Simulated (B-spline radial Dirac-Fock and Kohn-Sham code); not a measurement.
# Binding energies of Bk⁵⁶⁺

System: berkelium as Bk⁵⁶⁺, configuration 1s2 2s2 2p6 3s2 3p6 3d10 4s2 4p6 4d5; nuclear rms radius 5.8153 fm (A = 247).

The computed values come from an atomic code on a B-spline grid: Dirac-Fock ΔSCF + Breit + QED. Correlation and solid-state effects are left out. Energies are counted from the vacuum level.

All terms are in eV, carry their sign (relaxation lowers the binding energy) and add up to the binding energy; ⟨r⟩ is the mean radius of the orbital in the initial state.

| subshell | −ε (Koopmans) | relaxation | Gaunt | retardation | QED | binding energy | ⟨r⟩ (bohr) |
| --- | --- | --- | --- | --- | --- | --- | --- |
| K | 135617.6 | -72.71 | -644.30 | 63.18 | -309.95 | 134653.9 | 0.013 |
| L1 | 28520.1 | -30.00 | -82.57 | 6.74 | -53.21 | 28361.0 | 0.052 |
| L2 | 27634.4 | -35.91 | -136.34 | 12.39 | -5.64 | 27468.9 | 0.042 |
| L3 | 22628.9 | -29.12 | -84.61 | 20.53 | -7.31 | 22528.3 | 0.053 |
| M1 | 9586.1 | -8.16 | -18.33 | 1.63 | -12.80 | 9548.4 | 0.134 |
| M2 | 9190.6 | -9.33 | -29.25 | 2.25 | -1.78 | 9152.5 | 0.126 |
| M3 | 7979.0 | -7.28 | -18.09 | 4.53 | -2.11 | 7956.1 | 0.144 |
| M4 | 7376.3 | -9.67 | -13.29 | 1.29 | 0.81 | 7355.4 | 0.124 |
| M5 | 7138.7 | -8.87 | -9.64 | 1.42 | 0.23 | 7121.8 | 0.129 |
| N1 | 4401.8 | -1.32 | -6.03 | 0.64 | -4.13 | 4390.9 | 0.273 |
| N2 | 4215.3 | -1.48 | -9.28 | 0.80 | -0.55 | 4204.8 | 0.268 |
| N3 | 3820.0 | -1.14 | -5.76 | 1.58 | -0.70 | 3814.0 | 0.296 |
| N4,5 | 3507.0 | -1.25 | -3.37 | 0.58 | 0.13 | 3503.0 | 0.290 |

For the deepest level, K (1s), the Breit terms make up -0.432 % of the binding energy, QED -0.230 % and orbital relaxation -0.054 %.

Spin-orbit splittings: 2p 4940.6 eV, 3p 1196.4 eV, 3d 233.6 eV, 4p 390.8 eV.

Going to the tabulated ground configuration of the next ion removes an electron from N4,5 (4d), computed at 3503.0 eV. NIST lists 3469 ± 5 eV as the ionisation energy of this species (theoretical), -34.03 eV from the computed value. Where a p, d or f shell is open in either ion the computed value averages over both j values and all terms, while the table refers to the lowest levels; that difference holds spin-orbit splitting (largest in heavy or highly charged ions), term energies where several electrons share open shells, and correlation, and it can reach 10 % or more.
